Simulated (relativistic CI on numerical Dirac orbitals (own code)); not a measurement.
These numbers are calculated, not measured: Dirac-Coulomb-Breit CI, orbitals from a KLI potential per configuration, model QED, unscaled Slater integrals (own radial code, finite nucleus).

The strongest absorption lines from the ground level of an ion, among the configurations computed and to levels below about 27000 eV (vacuum wavelength in Å, gf): 0.4607 (0.37), 0.5608 (0.45), 0.5816 (0.57), 0.5820 (1.1), 0.5822 (1.8), 0.6145 (0.58), 0.7433 (2.2), 2.2197 (0.89).

Task: Which ion is it?
A. Lr⁹⁶⁺
B. Cm⁸⁷⁺
C. Ac⁸²⁺
D. Cm⁸⁹⁺

Result: D. Cm⁸⁹⁺ has 7 electrons and the ground level 2s2.2p3 2P°_3/2; the strongest line goes to 2s2.2p2.3d 2D_5/2. The pattern of lines fixes the number of electrons, and along that sequence the line energies rise steadily with the charge (about as its square where n changes within one kind of shell, about linearly where n is kept but much faster in heavy ions where fine structure, which grows about as Z⁴, sets the gap, and irregularly where shells cross), which fixes Z. Configurations outside the model, such as inner-shell arrays, can give stronger lines. At this charge energies of transitions that change n are usually good to better than 1 %, and those within a shell (Δn = 0) to a few per cent.

LS names give the leading component of a level, which can be under half, so a name can repeat, a term be missing and a line seem to break the LS rules.

Run time: the calculation behind this took 1.1 s (wall time) on one thread (processor not recorded).
